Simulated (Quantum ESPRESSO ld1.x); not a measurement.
ld1.x (Quantum ESPRESSO 7.5) input

```
 &input
    atom='At',
    iswitch=1,
    rel=1,
    dft='REVPBE',
    config='[Hg] 6p1 7s0 5f0 6d0 7p0',
    verbosity='high',
    prefix='ld1',
    max_out_wfc=37,
    file_charge='ld1.rho',
 /
```

Output:

```
     Program LD1 v.7.5 starts

     --------------------------- All-electron run ----------------------------

     scalar relativistic calculation

     atomic number is 85.00
     dft =REVPBE   lsd =0 sic =0 latt =0  beta=0.20 tr2=1.0E-14
     Exchange-correlation= REVPBE
                           (   1   4   4   4   0   0   0)
     mesh =2131 r(mesh) =  99.22091 a.u. xmin = -8.00 dx = 0.00800
     1 Ry =  13.60569312 eV, c = 137.03599908

     n l     nl                  e(Ry)          e(Ha)          e(eV)
     1 0     1S 1( 2.00)   -7055.126938551   -3527.563469276 -95989.8920697
     2 0     2S 1( 2.00)   -1281.572000326    -640.786000163 -17436.6753515
     2 1     2P 1( 6.00)   -1089.971558370    -544.985779185 -14829.8185360
     3 0     3S 1( 2.00)    -315.052003936    -157.526001968  -4286.5008833
     3 1     3P 1( 6.00)    -260.715570340    -130.357785170  -3547.2160424
     4 0     4S 1( 2.00)     -76.592444028     -38.296222014  -1042.0932890
     4 1     4P 1( 6.00)     -58.804465360     -29.402232680   -800.0755100
     3 2     3D 1(10.00)    -207.961339263    -103.980669632  -2829.4581635
     5 0     5S 1( 2.00)     -16.804094387      -8.402047193   -228.6313514
     5 1     5P 1( 6.00)     -11.676770052      -5.838385026   -158.8705500
     4 2     4D 1(10.00)     -39.035654536     -19.517827268   -531.1071365
     6 0     6S 1( 2.00)      -4.245523398      -2.122761699    -57.7632885
     5 2     5D 1(10.00)      -5.975365112      -2.987682556    -81.2989840
     4 3     4F 1(14.00)     -17.409367157      -8.704683578   -236.8665070
     6 1     6P 1( 1.00)      -3.079992020      -1.539996010    -41.9054262
     7 0     7S 1( 0.00)      -1.808951608      -0.904475804    -24.6120405
     5 3     5F 1( 0.00)      -1.644786119      -0.822393059    -22.3784552
     6 2     6D 1( 0.00)      -1.866638485      -0.933319242    -25.3969104
     7 1     7P 1( 0.00)      -1.436789676      -0.718394838    -19.5485194

     final scf error:  1.1E-15 reached in  34 iterations

     Etot =  -45729.864159 Ry,  -22864.932080 Ha, -622186.498308 eV

     Ekin =   52283.634543 Ry,   26141.817271 Ha,  711355.086946 eV
     Encl = -114373.007411 Ry,  -57186.503706 Ha,-1556124.040394 eV
     Eh   =   17180.088295 Ry,    8590.044148 Ha,  233747.009169 eV
     Exc  =    -820.579586 Ry,    -410.289793 Ha,  -11164.554029 eV

     normalization and overlap integrals

     s(1S/1S) =  1.000000  <r> =   0.0153  <r2> =    0.0003  r(max) =   0.0093
     s(1S/2S) = -0.044579
     s(1S/3S) = -0.019548
     s(1S/4S) = -0.009786
     s(1S/5S) = -0.004637
     s(1S/6S) = -0.001963
     s(1S/7S) = -0.001014
     s(2S/2S) =  1.000000  <r> =   0.0643  <r2> =    0.0049  r(max) =   0.0542
     s(2S/3S) = -0.012707
     s(2S/4S) = -0.006055
     s(2S/5S) = -0.002837
     s(2S/6S) = -0.001198
     s(2S/7S) = -0.000619
     s(2P/2P) =  1.000000  <r> =   0.0588  <r2> =    0.0042  r(max) =   0.0455
     s(2P/3P) = -0.009776
     s(2P/4P) = -0.004427
     s(2P/5P) = -0.001951
     s(2P/6P) = -0.000769
     s(2P/7P) = -0.000428
     s(3S/3S) =  1.000000  <r> =   0.1658  <r2> =    0.0315  r(max) =   0.1534
     s(3S/4S) = -0.004457
     s(3S/5S) = -0.002012
     s(3S/6S) = -0.000844
     s(3S/7S) = -0.000435
     s(3P/3P) =  1.000000  <r> =   0.1685  <r2> =    0.0329  r(max) =   0.1546
     s(3P/4P) = -0.003707
     s(3P/5P) = -0.001574
     s(3P/6P) = -0.000617
     s(3P/7P) = -0.000343
     s(4S/4S) =  1.000000  <r> =   0.3631  <r2> =    0.1488  r(max) =   0.3442
     s(4S/5S) = -0.001442
     s(4S/6S) = -0.000591
     s(4S/7S) = -0.000304
     s(4P/4P) =  1.000000  <r> =   0.3884  <r2> =    0.1713  r(max) =   0.3640
     s(4P/5P) = -0.001150
     s(4P/6P) = -0.000442
     s(4P/7P) = -0.000245
     s(3D/3D) =  1.000000  <r> =   0.1528  <r2> =    0.0273  r(max) =   0.1256
     s(3D/4D) = -0.002719
     s(3D/5D) = -0.000968
     s(3D/6D) = -0.000347
     s(5S/5S) =  1.000000  <r> =   0.7882  <r2> =    0.6950  r(max) =   0.7359
     s(5S/6S) = -0.000366
     s(5S/7S) = -0.000185
     s(5P/5P) =  1.000000  <r> =   0.8938  <r2> =    0.8980  r(max) =   0.8166
     s(5P/6P) = -0.000264
     s(5P/7P) = -0.000144
     s(4D/4D) =  1.000000  <r> =   0.4063  <r2> =    0.1903  r(max) =   0.3699
     s(4D/5D) = -0.000782
     s(4D/6D) = -0.000276
     s(6S/6S) =  1.000000  <r> =   1.8085  <r2> =    3.6425  r(max) =   1.6509
     s(6S/7S) = -0.000096
     s(5D/5D) =  1.000000  <r> =   1.1078  <r2> =    1.4017  r(max) =   0.9659
     s(5D/6D) = -0.000150
     s(4F/4F) =  1.000000  <r> =   0.4176  <r2> =    0.2069  r(max) =   0.3280
     s(4F/5F) = -0.000248
     s(6P/6P) =  1.000000  <r> =   2.1751  <r2> =    5.2776  r(max) =   1.9687
     s(6P/7P) = -0.000071
     s(7S/7S) =  1.000000  <r> =   3.6682  <r2> =   14.8865  r(max) =   3.5585
     s(5F/5F) =  1.000000  <r> =   2.3292  <r2> =    6.4494  r(max) =   1.8319
     s(6D/6D) =  1.000000  <r> =   2.9947  <r2> =   10.0190  r(max) =   2.7111
     s(7P/7P) =  1.000000  <r> =   4.2724  <r2> =   20.2783  r(max) =   4.2095

     ------------------------ End of All-electron run ------------------------
```

Run on one thread of a shared host, so times are rough (Intel(R) Xeon(R) Processor @ 2.60GHz): 0.62 s of CPU time, 1.7 s wall, 34 iterations on 2131 mesh points.
